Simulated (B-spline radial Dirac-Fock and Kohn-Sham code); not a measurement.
# Lr⁸⁺: scattering cross sections and density moments

System: the Lr⁸⁺ ion, [Rn] 5f9.

These are calculated numbers from a radial B-spline solver; the model is Dirac-Fock densities.

| Item | Value |
| --- | --- |
| Sum of ⟨r⟩ | 41.32 bohr |
| Sum of ⟨r²⟩ | 33.77 bohr² |
| Sum of ⟨1/r⟩ | 971.66 per bohr |
| Langevin diamagnetic susceptibility | -26.7 × 10⁻⁶ cm³/mol |
| Lamb shielding (α²/3)Σ⟨1/r⟩ | 17250 ppm |

Coherent scattering is the Thomson cross section weighted by f₀², without anomalous dispersion; incoherent scattering is Klein-Nishina weighted by S. The Lamb formula is the non-relativistic shielding expression. Electron correlation is left out.

| hν (keV) | coherent (b) | incoherent (b) | incoherent per electron (b) |
| --- | --- | --- | --- |
| 2 | 5627 | 1.797 | 0.0189 |
| 5 | 4351 | 6.872 | 0.0723 |
| 8.0478 | 3248 | 11.53 | 0.121 |
| 10 | 2741 | 14.08 | 0.148 |
| 17.4793 | 1610 | 21.71 | 0.229 |
| 50 | 404.2 | 34.56 | 0.364 |
| 200 | 41.28 | 34.76 | 0.366 |
| 1000 | 2.107 | 19.76 | 0.208 |

Incoherent scattering overtakes coherent scattering between 200 and 1000 keV.
